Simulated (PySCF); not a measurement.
# Ionisation energy of Fm⁶⁰⁺ by level of theory

Fm⁶⁰⁺ [Kr] 4d4 (5D) → Fm⁶¹⁺ [Kr] 4d3 (4F), as a difference of total energies. All numbers are calculated (PySCF 2.14, scalar relativity by spin-free X2C-1e, in an uncontracted even-tempered set (18 s from 9.5 bohr⁻², ratio 2.5; 14 p from 12 bohr⁻², ratio 2.5; 8 d from 12 bohr⁻², ratio 2.5; 4 f from 52 bohr⁻², ratio 2.7; 3 g from 78 bohr⁻², ratio 2.7)). The calculations carry no spin-orbit coupling.

```csv
method,ionisation energy (eV)
UHF,3941.0
BLYP,3941.7
BHandHLYP,3942.1
```

Spin-orbit coupling is strong in these open shells (close to jj coupling). The scalar numbers leave it out and a first-order estimate fails, so it can dominate the gap to the real levels.

Breit and QED terms and the two-electron picture change are absent.

For comparison: 3986 ± 10 eV (theoretical estimate listed by NIST; NIST Atomic Spectra Database, ionization energies).
